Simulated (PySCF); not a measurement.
A GIAO shielding run with PySCF 2.14.0 with density-fitted response routines (density fitting, non-relativistic, gas phase) on `N#CCCO[Si@H]([SiH3])C#N`, C4H8N2OSi2:

```
$ OMP_NUM_THREADS=1 python probes_run.py task.json out

{"job": {"kind": "nmr", "xc": "PBE0", "basis": "pcSseg-1"}, "charge": 0, "multiplicity": 1}
N      3.077245     1.970557    -0.755737
C      2.772753     1.097772    -0.084530
C      2.369130    -0.014213     0.738980
C      1.289532    -0.839173     0.028671
O      0.128141    -0.076911    -0.085189
Si    -1.253848    -0.374145    -0.889273
Si    -2.512548     1.465780    -0.323115
C     -1.967087    -1.988228    -0.234637
N     -2.398951    -2.951335     0.213505
H      1.969863     0.373988     1.679822
H      3.239578    -0.640668     0.947446
H      1.076964    -1.745873     0.608369
H      1.641623    -1.141809    -0.964828
H     -0.965751    -0.758518    -2.281494
H     -3.799032     1.353288    -1.014955
H     -2.787160     1.559653     1.114253
H     -1.887450     2.721863    -0.740802
```

Hardware: 1 thread of an Arm Neoverse N1, shared host. The job also computes population analyses, field gradients.

Q: How large is the calculation?

A: 82 electrons, 207 basis functions and 1111 auxiliary functions.

Q: How long does it take, and how much memory does it need?

A: 81 s of wall time, with 15 SCF cycles and 5 response iterations; peak memory 0.93 GiB. Times on a shared host scatter by some tens of per cent.
